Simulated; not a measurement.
All-electron atom: Lr in [Rn] 5f14 7s2 7p1. All-electron calculation, Dirac Kohn-Sham, PBE, spin-unpolarised, spherical densities, finite nucleus; open shells fill j = l - 1/2 first; Fermi nuclear charge, rms radius 5.95 fm (estimated from 0.836 A^(1/3) + 0.57 fm). Program: a radial shooting solver on a logarithmic mesh with Libxc functionals.

X-ray form factor f0, the Fourier transform of the density (f0(0) = 103):

sin(theta)/lambda (1/angstrom)  f0 (electrons)
0.05                                   101.362
0.1                                     97.582
0.15                                    93.101
0.2                                     88.410
0.25                                    83.635
0.3                                     78.899
0.4                                     70.081
0.5                                     62.605
0.6                                     56.477
0.8                                     47.234
1                                       40.574
1.25                                    34.310
1.5                                     29.297
2                                       21.528

Time and hardware: the run behind this took 0.24 s of wall time on one thread (processor not recorded).
